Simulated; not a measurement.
Reactions of FH6NOSiSn, SMILES `[NH2][SnH]([OH])[SiH2]F`.

Gas-phase electronic energies from the program, PBE0-D4/def2-TZVP geometries. CCSD(T)/CBS adds triple-zeta CCSD(T) − MP2 to the extrapolated MP2 energy (def2 sets, frozen cores). This one scheme is used for every species. def2 core potentials past Kr. For Sn outer-core shells are correlated without core-valence functions, which leaves a few kJ/mol of doubt a bond. Each species was taken in one conformer, which may not be the lowest.

Problem. Order these by ΔE at CCSD(T)/CBS, lowest first. (Estimate.)
A. `[NH2][SnH]([OH])[SiH2]F` + `C#CC` → `C#CC[SiH2]F` + `[NH2][SnH2][OH]`
B. `[NH2][SnH]([OH])[SiH2]F` + `O[SiH](S)Cl` → `[OH][SnH]([Cl])[SiH2]F` + `N[SiH](O)S`
C. `[NH2][SnH]([OH])[SiH2]F` + `O=CO` → `O=CO[SiH2]F` + `[NH2][SnH2][OH]`
D. `[NH2][SnH]([OH])[SiH2]F` + `C#CO` → `C#CO[SiH2]F` + `[NH2][SnH2][OH]`
E. `[NH2][SnH]([OH])[SiH2]F` + `C[SiH2][SiH2]Cl` → `[NH2][SnH]([OH])[Cl]` + `C[SiH2][SiH2][SiH2]F`
F. `[NH2][SnH]([OH])[SiH2]F` + `FBC[SiH3]` → `[NH2][SnH]([OH])[F]` + `F[SiH2]BC[SiH3]`
G. `[NH2][SnH]([OH])[SiH2]F` + `C[SiH](O)F` → `O[SiH](F)[SiH2]F` + `[CH3][SnH]([NH2])[OH]`
H. `[NH2][SnH]([OH])[SiH2]F` + `[CH2]1[S][SnH2]1` → `F[SiH2][SnH]1[CH2][S]1` + `[NH2][SnH2][OH]`

Solution. D (-0.89 eV), C (-0.77 eV), B (-0.61 eV), H (-0.12 eV), E (0.00 eV), A (+0.18 eV), G (+0.55 eV), F (+1.11 eV).

Largest T1 diagnostic: 0.016, for `O=CO`.

Wall-clock times of runs on species here (5 to 14 atoms): PBE0-D4/def2-TZVP relaxation (22 runs), 3.5 s to 3.2 min each on 2 to 4 threads, plus one NVIDIA H100 GPU for 2 of the runs; PBE0-D4/def2-TZVP vibrational analysis (17 runs), 10 s to 7.8 min each on 2 to 4 threads. They ran on various AMD EPYC, Arm Neoverse and Intel Xeon processors (where recorded). Some hosts and some GPUs were shared with other jobs. The program was a development build.
